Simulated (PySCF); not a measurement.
Spectrum to structure. The calculation used PySCF 2.14.0, density-fitted response routines, TDDFT PBE0/def2-SVPD, vertical, gas phase, core orbitals frozen in the response. Geometries: GFN2-xTB, one conformer each.

| state | E (eV) | λ (nm) | f |
| --- | --- | --- | --- |
| S1 | 5.13 | 241.4 | 0.013 |
| S2 | 5.80 | 213.8 | 0.0072 |
| S3 | 6.05 | 204.9 | 0.037 |
| S4 | 6.32 | 196.1 | 0.011 |
| S5 | 6.39 | 193.9 | 0.090 |
| S6 | 6.71 | 184.7 | 0.0080 |
| S7 | 6.78 | 182.9 | 0.049 |
| S8 | 6.89 | 180.0 | 0.137 |

Triplets computed (Tamm–Dancoff): 4.20, 4.89, 5.33 eV.

Question: Which candidate is it?
A. `C=CC/C(C)=C/C`
B. `C=C1C[C@@]1(C)CC`
C. `CP(CP)C(=C)C`
D. `C=C(C)C(=C)CC`

Answer: C. Its S1, at 5.13 eV, is the lowest among the candidates; the nearest of the others has S1 at 5.62 eV. S1 is HOMO→LUMO (97%). Löwdin shares by element: HOMO phosphorus 56% or more, carbon 28% or more (atoms not listed hold the other 15%); LUMO carbon 60% or more, phosphorus 7% or more, hydrogen 6% or more (atoms not listed hold the other 26%). At the same level the other candidates give, for their lowest levels:
- `C=CC/C(C)=C/C`: 5.89 eV (f 0.131); 6.47 eV (f 0.003); 6.79 eV (f 0.192); 7.05 eV (f 0.086); 7.14 eV (f 0.010); T1 4.23 eV; HOMO -6.74, LUMO 0.05 eV
- `C=C1C[C@@]1(C)CC`: 6.33 eV (f 0.001); 6.93 eV (f 0.005); 7.06 eV (f 0.029); 7.34 eV (f 0.428); 7.36 eV (f 0.054); T1 4.46 eV; HOMO -7.40, LUMO 0.32 eV
- `C=C(C)C(=C)CC`: 5.62 eV (f 0.447); 6.40 eV (f 0.001); 6.59 eV (f 0.001); 6.72 eV (f 0.003); 7.02 eV (f 0.010); T1 3.23 eV; HOMO -6.68, LUMO -0.78 eV

Conformer computed: `[CH2:1]=[C:2]([CH3:3])[P:4]([CH3:5])[CH2:6][PH2:7]`: C1–C2–P4–C5 150°, C2–P4–C6–P7 73°, H–P7–C6–P4 -49°, H–P7–C6–P4 43°.

Timing: 4 timed runs behind this (TDDFT PBE0/def2-SVPD; inputs of 19 atoms) took 32 to 93 s of wall time each, on one thread of various Arm Neoverse and Intel Xeon processors (where recorded). Some hosts were shared with other jobs.
